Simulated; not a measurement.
Reactions of ClGeH7Si2 (`Cl[SiH2][SiH2][GeH3]`).

Calculated with an electronic-structure code (gas phase, PBE0-D4/def2-TZVP geometries, no zero-point term in ΔE). CBS: MP2 limit from def2 TZ/QZ plus the TZ coupled-cluster correction, frozen cores. This one scheme is used for every species. DFT in def2-TZVPP. B3LYP here is the variant with VWN-RPA as its local correlation; programs differ in this. For Ge outer-core shells are correlated without core-valence functions, which leaves a few kJ/mol of doubt a bond. Scalar relativity is left out up to krypton. Each species was taken in one conformer, which may not be the lowest.

| reaction | B2PLYP (kcal/mol) | B3LYP-D4 (kcal/mol) | PBE-D4 (kcal/mol) | CCSD(T)/CBS(def2) (kcal/mol) |
| --- | --- | --- | --- | --- |
| `Cl[SiH2][SiH2][GeH3]` → `Cl[SiH2][GeH3]` + `[SiH2]` | 56.7 | 57.9 | 62.1 | 58.7 |
| `Cl[SiH2][SiH2][GeH3]` + `OC1=CC1` → `[GeH3][C]1=CC1` + `O[SiH2][SiH2]Cl` | -30.8 | -28.2 | -22.4 | -31.4 |
| `Cl[SiH2][SiH2][GeH3]` + CH₃SH → `CS[SiH2][GeH3]` + `[SiH3]Cl` | -12.2 | -11.4 | -9.5 | -12.0 |
| `Cl[SiH2][SiH2][GeH3]` + `[F][Al]1[CH2][SiH2]1` → `F[SiH2][SiH2]Cl` + `[GeH3][Al]1[CH2][SiH2]1` | 10.4 | 10.9 | 11.4 | 11.0 |
| `Cl[SiH2][SiH2][GeH3]` + `O=C[SiH2][SiH2][SiH3]` → `[SiH3][SiH2][SiH2][SiH2][GeH3]` + `O=C[SiH2]Cl` | -1.3 | -1.5 | -1.8 | -2.0 |
| `Cl[SiH2][SiH2][GeH3]` + `C#CCCF` → `C#CC[CH2][GeH3]` + `F[SiH2][SiH2]Cl` | -37.8 | -35.4 | -31.6 | -38.5 |
| `Cl[SiH2][SiH2][GeH3]` + `CBCN` → `NC[SiH2][SiH2]Cl` + `C[BH][GeH3]` | 12.0 | 12.3 | 12.9 | 11.6 |
| `Cl[SiH2][SiH2][GeH3]` + NH₃ → `N[SiH2][SiH2]Cl` + GeH₄ | -4.9 | -4.1 | -0.6 | -3.2 |
| `Cl[SiH2][SiH2][GeH3]` + `C[SiH](C)[AlH][NH2]` → `[NH2][AlH][SiH2][SiH2]Cl` + `C[SiH](C)[GeH3]` | -4.8 | -5.2 | -5.2 | -5.1 |
| `Cl[SiH2][SiH2][GeH3]` + `SS` → `SS[SiH2]Cl` + `[SiH3][GeH3]` | -14.1 | -13.5 | -11.8 | -13.8 |

Largest T1 diagnostic: 0.016, for `O=C[SiH2][SiH2][SiH3]`.

Wall times of runs on species here (3 to 17 atoms): PBE-D4/def2-TZVPP single point (29 runs), 0.3 to 4.2 s each on 2 to 4 threads, plus one NVIDIA H100 GPU for 3 of the runs; PBE0-D4/def2-TZVP vibrational analysis (19 runs), 0.9 s to 3.3 min each on 2 to 4 threads. They ran on various AMD EPYC, Arm Neoverse and Intel Xeon processors (where recorded). Some hosts and some GPUs were shared, so the times are rough. The program was a development build.
